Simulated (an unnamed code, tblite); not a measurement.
Forces on Cu(acac)(CNMe) (C₇H₁₀CuNO₂) at its r2SCAN-D4/def2-SVP geometry. The state is a singlet with charge 0.

The xTB rows come from tblite.

GFN1-xTB (tblite), largest force 2.60 eV/Å:

```xyz
21
positions Å, forces eV/Å
Cu   -0.254    0.468    0.808    0.222   -0.429   -0.741
O    -0.346    0.956   -1.075    0.260   -0.493   -0.793
C     0.032    0.203   -2.027   -0.029   -0.019    0.503
C    -0.128    0.784   -3.412   -0.074    0.230   -0.399
C     0.572   -1.095   -1.888   -0.031    0.059    0.102
C     0.778   -1.761   -0.660   -0.188    0.425    0.198
C     1.371   -3.151   -0.673    0.188   -0.424    0.059
O     0.509   -1.296    0.492    0.240   -0.445   -0.827
H     0.212    0.108   -4.208   -0.095    0.184    0.267
H    -1.189    1.036   -3.576    0.334   -0.146    0.084
H     0.432    1.731   -3.472   -0.132   -0.345    0.053
H     0.852   -1.624   -2.801   -0.075    0.143    0.246
H     1.563   -3.530   -1.685   -0.075    0.144    0.296
H     0.689   -3.838   -0.147    0.171    0.254   -0.209
H     2.312   -3.145   -0.101   -0.298    0.061   -0.221
C    -0.707    1.334    2.302   -0.656    1.264    2.177
N    -1.002    1.908    3.289    0.267   -0.525   -0.885
C    -1.352    2.588    4.468   -0.160    0.319    0.522
H    -1.193    1.945    5.349   -0.012    0.096   -0.273
H    -2.412    2.885    4.436    0.250   -0.112   -0.064
H    -0.739    3.496    4.580   -0.108   -0.241   -0.094
```

GFN2-xTB (tblite), largest force 1.44 eV/Å:

```
Cu 0.094 -0.177 -0.308
O 0.115 -0.268 0.000
C 0.157 -0.431 0.337
C -0.069 0.205 -0.309
C -0.025 0.049 0.085
C -0.175 0.463 -0.282
C 0.149 -0.339 0.072
O -0.032 0.114 -0.266
H -0.114 0.213 0.364
H 0.372 -0.135 0.058
H -0.163 -0.364 0.023
H -0.114 0.216 0.373
H -0.106 0.212 0.367
H 0.216 0.249 -0.224
H -0.322 0.024 -0.238
C -0.358 0.698 1.205
N 0.179 -0.354 -0.594
C 0.021 -0.034 -0.080
H -0.005 0.093 -0.341
H 0.298 -0.142 -0.103
H -0.119 -0.293 -0.139
```

r2SCANh-D4/def2-TZVP (unnamed code), largest force 1.62 eV/Å:

```
Cu 0.012 -0.026 -0.045
O 0.136 -0.268 -0.347
C 0.038 -0.125 0.174
C -0.043 0.123 -0.144
C -0.012 0.023 0.040
C -0.079 0.197 -0.048
C 0.071 -0.170 0.060
O 0.100 -0.172 -0.414
H -0.104 0.201 0.281
H 0.330 -0.103 0.061
H -0.158 -0.312 0.029
H -0.108 0.203 0.351
H -0.073 0.149 0.319
H 0.198 0.226 -0.182
H -0.293 0.019 -0.193
C -0.401 0.788 1.358
N 0.373 -0.731 -1.257
C -0.124 0.242 0.415
H -0.038 0.182 -0.339
H 0.359 -0.124 -0.036
H -0.186 -0.323 -0.082
```

Wall time with 21 atoms in the input: r2SCANh-D4/def2-TZVP single point in the unnamed code, 23 s on 4 threads, on Intel Xeon at 2.6 GHz. The hosts were shared, so the times are rough. The unnamed code was a development build.
